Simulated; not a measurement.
Q: These are the eigenvalues of the occupied orbitals of an atom or ion with whole-number occupations (eV). All-electron calculation, scalar-relativistic Kohn-Sham, PBE, spin-polarised, spherical densities, finite nucleus; Fermi nuclear charge, rms radius of each element as measured or else 0.836 A^(1/3) + 0.57 fm. Program: a radial shooting solver on a logarithmic mesh with Libxc functionals.

| orbital | eigenvalue |
|---|---|
| 1s up | -135623.8 |
| 1s down | -135623.7 |
| 2s up | -26106.59 |
| 2s down | -26106.40 |
| 2p up | -21206.81 |
| 2p down | -21206.59 |
| 3s up | -6828.468 |
| 3s down | -6827.623 |
| 3p up | -5487.840 |
| 3p down | -5486.941 |
| 3d up | -4433.735 |
| 3d down | -4432.970 |
| 4s up | -1904.601 |
| 4s down | -1903.936 |
| 4p up | -1467.429 |
| 4p down | -1466.841 |
| 4d up | -1066.089 |
| 4d down | -1065.423 |
| 4f up | -655.5399 |
| 4f down | -654.6094 |
| 5s up | -539.9404 |
| 5s down | -537.1444 |
| 5p up | -399.6445 |
| 5p down | -396.2898 |
| 5d up | -261.5552 |
| 5d down | -257.6462 |
| 6s up | -175.7925 |
| 6s down | -170.2072 |
| 6p up | -134.8424 |
| 5f up | -130.9084 |
| 6p down | -129.2021 |
| 6d up | -93.7010 |

Which element is it, and in what charge state? The configuration may be excited. Open shells, if any, are filled with parallel spins first.

A: Z = 98, californium, charge +8: Cf8+ in [Hg] 5f4 6p4 6d2. The list shows which subshells hold electrons but not how many an open one holds; the 1s level, -4984.1 hartree, gives Z - s = 99.8 by -(Z - s)^2/2, which with screening and relativity narrows Z to a few neighbours, and the depths of the outer levels then fix element, charge and occupations together.

Time and hardware: the calculation behind this needed 0.46 s (wall time) on one thread (processor not recorded).
